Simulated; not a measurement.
Gas-phase electronic energies from the program, PBE0-D4/def2-TZVP geometries. CBS: MP2 limit from def2 TZ/QZ plus the TZ coupled-cluster correction, frozen cores. This one scheme is used for every species. Functionals use def2-TZVPP. Each species was taken in one conformer, which may not be the lowest. Close contacts that the SMILES don't draw, and that count in the energies: S···B 2.10 Å in `B[Si](C)(F)S`.

`B[Si](C)(F)S` + `BO` → `BO[Si](C)(F)S` + BH₃  (cleavage of the Si–B bond)

`B[Si](C)(F)S`:

Z-matrix (Å, degrees):
```
B
S 1 2.099
Si 1 1.930 2 68.2
H 1 1.195 2 109.7 3 -115.8
H 1 1.196 2 104.4 3 113.6
H 2 1.344 1 99.3 3 87.5
C 3 1.853 1 130.4 2 -91.5
F 3 1.599 1 121.8 2 93.0
H 7 1.093 3 109.5 1 -107.9
H 7 1.092 3 111.4 1 132.4
H 7 1.092 3 110.3 1 10.8
```

`BO`:

```xyz
5

B     0.035   -0.327   -0.263
O     0.432    0.794    0.371
H     0.811   -0.817   -1.030
H    -1.051   -0.797   -0.054
H    -0.227    1.147    0.975
```

`BO[Si](C)(F)S`:

Cartesian coordinates in Å:
```
B -2.018 1.007 0.304
O -1.431 0.056 -0.450
Si 0.098 -0.521 -0.610
C 1.363 0.439 0.328
F 0.450 -0.404 -2.158
S -0.056 -2.555 -0.043
H -1.362 1.657 1.076
H -3.196 1.178 0.176
H 2.356 0.010 0.172
H 1.148 0.428 1.397
H 1.386 1.477 -0.014
H 1.264 -2.772 -0.178
```

BH₃:

Cartesian coordinates in Å:
```
B 0.000 0.000 0.000
H -0.777 0.387 0.819
H 1.132 0.377 0.026
H -0.355 -0.764 -0.845
```

CCSD(T)/CBS gives -116.2 kJ/mol.

Question: Another level gave -115.2 kJ/mol. Which?
A. CCSD(T)/def2-TZVPP
B. ωB97M-V/def2-TZVPP
C. CCSD/def2-TZVPP
D. r2SCAN/def2-TZVPP

Answer: A. CCSD(T)/def2-TZVPP -115.2, r2SCAN -93.4, ωB97M-V -110.2, CCSD/def2-TZVPP -126.8 kJ/mol.

Largest T1 diagnostic among the species: 0.014.

In def2-TZVPP, CCSD(T) changes the Hartree–Fock value by +74.9 kJ/mol (the triples alone add +11.6 kJ/mol) and MP2 changes it by +75.5 kJ/mol. From PBE to PBE0 (25 % exact exchange), in def2-TZVPP and without D4, ΔE moves by −21.9 kJ/mol.

CCSD(T)/CBS has its own doubt, a few kJ/mol and more with outer-core shells, so smaller differences from it don't rank the levels.

Wall times of runs on species here (4 to 12 atoms): PBE0-D4/def2-TZVPP single point (4 runs), 0.45 to 3.5 s each on 2 to 4 threads, plus one NVIDIA H100 GPU for one of the runs; PBE0-D4/def2-TZVP relaxation (4 runs), 2 to 32 s each on 2 to 4 threads, plus one NVIDIA H100 GPU for one of the runs. They ran on AMD EPYC 7R13 or Arm Neoverse V1 (where recorded). Some hosts and some GPUs were shared, so the times are rough. The program was a development build.
